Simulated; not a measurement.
Consider the redistribution: `[AlH2][CH2][InH2]` + `CC(F)=[Se]` → `F[C](=[Se])[InH2]` + `C[CH2][AlH2]`.

Calculated with an electronic-structure code (gas phase, PBE0-D4/def2-TZVP geometries, no zero-point term in ΔE). CCSD(T)/CBS is the MP2 limit (def2-TZVPP, def2-QZVPP) plus CCSD(T) − MP2 in def2-TZVPP, frozen cores. Functionals use def2-TZVPP. Elements past krypton have def2 core potentials. For In, Se outer-core shells are correlated without core-valence functions, which leaves a few kJ/mol of doubt a bond. Scalar relativity is left out up to krypton.

```
          level  ΔE (kJ/mol)  difference from CCSD(T)/CBS
    LDA (SPW92)         45.7                          0.9
        ωB97M-V         46.8                          2.0
           BLYP         40.6                         -4.2
        r2SCANh         47.8                          3.0
    HF/def2-SVP         52.1                          7.3
  CCSD/def2-SVP         44.4                         -0.4
CCSD/def2-TZVPP         48.8                          4.0
  HF/def2-QZVPP         50.7                          5.9
   HF/CBS(def2)         50.7                          5.9
 CCSD/CBS(def2)         47.0                          2.2
    CCSD(T)/CBS         44.8                            0
```

Largest T1 diagnostic among the species: 0.018.

From PBE to PBE0 (25 % exact exchange), in def2-TZVPP and without D4, ΔE moves by +5.3 kJ/mol. Leaving LDA and LC-ωPBE aside and taking each functional with its dispersion term where it has one, the values, not all of them listed here, spread over 9.0 kJ/mol, from BLYP-D4 to r2SCAN0-D4. LDA lies +4.5 kJ/mol from PBE without D4.

CCSD(T)/CBS has its own doubt, a few kJ/mol and more with outer-core shells, so smaller differences from it don't rank the levels.

Wall times of runs on species here (6 to 10 atoms): BLYP-D4/def2-TZVPP single point (4 runs), 1.5 to 2.5 s each on 2 to 4 threads; r2SCAN0-D4/def2-TZVPP single point (4 runs), 2.3 to 6.5 s each on 2 to 4 threads; CCSD(T)/def2-QZVPP single point, 10 s on one NVIDIA H100 GPU, with 2 threads; PBE0-D4/def2-TZVP vibrational analysis (4 runs), 58 s to 2.1 min each on 2 to 4 threads. They ran on various AMD EPYC and Arm Neoverse processors (where recorded). Some hosts and some GPUs were shared, and the program was a development build.
